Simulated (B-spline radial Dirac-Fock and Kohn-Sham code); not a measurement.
# Subshell cross sections of Es⁶⁺, photon energy 4870 eV

System: the Es⁶⁺ ion, [Rn] 5f7.

Input file task.json (cfg lists n, l and occupation; rrms is the nuclear radius in fm):

```json
{"items": [{
  "Z": 99,
  "q": 6,
  "cfg": [[1, 0, 2], [2, 0, 2], [2, 1, 6], [3, 0, 2], [3, 1, 6], [3, 2, 10], [4, 0, 2], [4, 1, 6], [4, 2, 10], [4, 3, 14], [5, 0, 2], [5, 1, 6], [5, 2, 10], [5, 3, 7], [6, 0, 2], [6, 1, 6]],
  "A": 252,
  "rrms": 5.8505,
  "do": ["binding", "quiet", "photo", "scan"],
  "hv": [35.3, 88.6, 124.0, 125.0, 272.0, 294.0, 360.0, 721.0, 1010.0, 1120.0, 1320.0, 1580.0, 1900.0, 2170.0, 2920.0, 4390.0, 4870.0, 6160.0, 13300.0, 20900.0, 22900.0, 36200.0, 37300.0]
}]}
```

Launch: `python xray_run.py task.json out`

The computed values come from a radial finite-basis atomic code: Dirac-Hartree-Slater photoionisation with all multipoles and Dirac-Fock thresholds. The asymmetry parameter β is from the dipole term alone. Kinetic energies are from the vacuum level. Open shells are spread statistically over j, without multiplet splitting.

```tsv
subshell	electrons	binding (eV)	kinetic (eV)	σ (kb)	β
M4 (3d3/2)	4	4719.9	150.1	124	0.34
M5 (3d5/2)	6	4471.6	398.4	168	0.68
N1 (4s)	2	1989.2	2880.8	5.93	1.61
N2 (4p1/2)	2	1794.0	3076.0	7.45	1.60
N3 (4p3/2)	4	1440.3	3429.7	19.9	1.55
N4 (4d3/2)	4	1133.4	3736.6	22.0	1.34
N5 (4d5/2)	6	1070.3	3799.7	29.7	1.37
N6 (4f5/2)	6	664.4	4205.6	11.6	1.06
N7 (4f7/2)	8	647.5	4222.5	14.2	1.03
O1 (5s)	2	537.6	4332.4	1.83	1.66
O2 (5p1/2)	2	455.6	4414.4	2.17	1.70
O3 (5p3/2)	4	365.4	4504.6	5.22	1.64
O4 (5d3/2)	4	242.0	4628.0	4.67	1.42
O5 (5d5/2)	6	228.3	4641.7	6.23	1.41
O6 (5f5/2)	3	94.80	4775.2	0.820	1.08
O7 (5f7/2)	4	92.62	4777.4	0.993	1.04
P1 (6s)	2	147.5	4722.5	0.440	1.67
P2 (6p1/2)	2	118.1	4751.9	0.466	1.72
P3 (6p3/2)	4	99.30	4770.7	1.06	1.66
```

Branching ratios of the spin-orbit partners (statistical value in brackets): 3d 1.35 (1.50), 4p 2.67 (2.00), 4d 1.35 (1.50), 4f 1.22 (1.33), 5p 2.41 (2.00), 5d 1.33 (1.50), 5f 1.21 (1.33), 6p 2.27 (2.00).

Run: 4.9 s of CPU time on 1 thread of Neoverse-V1 (shared host), peak memory 0.40 GiB.
